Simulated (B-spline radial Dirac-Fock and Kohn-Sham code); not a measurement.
**Auger decay of the M1 hole in Bk⁷⁺**

System: the Bk⁷⁺ ion in the configuration [Rn] 5f4.

Input of the calculation (task.json; shells as n, l, electrons):

```json
{"items": [{
  "Z": 97,
  "q": 7,
  "cfg": [[1, 0, 2], [2, 0, 2], [2, 1, 6], [3, 0, 2], [3, 1, 6], [3, 2, 10], [4, 0, 2], [4, 1, 6], [4, 2, 10], [4, 3, 14], [5, 0, 2], [5, 1, 6], [5, 2, 10], [5, 3, 4], [6, 0, 2], [6, 1, 6]],
  "A": 247,
  "rrms": 5.8153,
  "do": ["binding", "quiet", "decay"],
  "holes": ["K", "L1", "L2", "L3", "M1", "M2", "M3", "M4", "M5", "N1", "N2", "N3", "N4", "N5", "N6", "N7"]
}]}
```

Command: `python xray_run.py task.json out`

These are calculated numbers from a radial finite-basis atomic code; the model is a relativistic independent-particle model: LDA orbitals of the hole state, radiative multipoles to third order, Auger rates from the Coulomb interaction with a continuum orbital, Dirac-Fock energies. Kinetic energies are configuration averages from the vacuum level; the two-hole energies are estimated from single-hole states.

```csv
transition,kinetic energy (eV),width (meV),share (%)
M1-M2O3,9.95,409,2.1
M1-M2O4,130.1,238,1.2
M1-M3N3,140.9,692,3.5
M1-M2O5,142.9,306,1.6
M1-M4N1,262.7,546,2.8
M1-M3N4,433.2,171,0.9
M1-M5N1,488.6,738,3.8
M1-M3N5,491.7,523,2.7
M1-M4N3,768.6,218,1.1
M1-M3N6,879.6,4310,22.0
M1-M3N7,896.1,5140,26.2
M1-M5N3,994.9,257,1.3
M1-M3O1,1012.2,237,1.2
M1-M4N4,1064.0,186,0.9
M1-M3O2,1090.7,249,1.3
M1-M4N5,1120.1,218,1.1
M1-M3O3,1172.8,169,0.9
M1-M5N4,1287.8,254,1.3
M1-M5N5,1347.3,335,1.7
M1-M4N6,1511.7,209,1.1
M1-M4N7,1525.0,200,1.0
M1-M5N6,1734.9,257,1.3
M1-M5N7,1752.4,374,1.9
M1-N1N5,3730.9,210,1.1
```

Coster-Kronig rates are the weakest part of this model and often come out 1.5 to 2.5 times too large. The listed channels hold 84 % of the non-radiative rate. Summed by principal shells, of 19.6 eV in all: MMN 75.2 %, MMO 13.4 %, MNN 6.7 %, MMP 2.3 %, MNO 1.9 %, MNP 0.3 %.
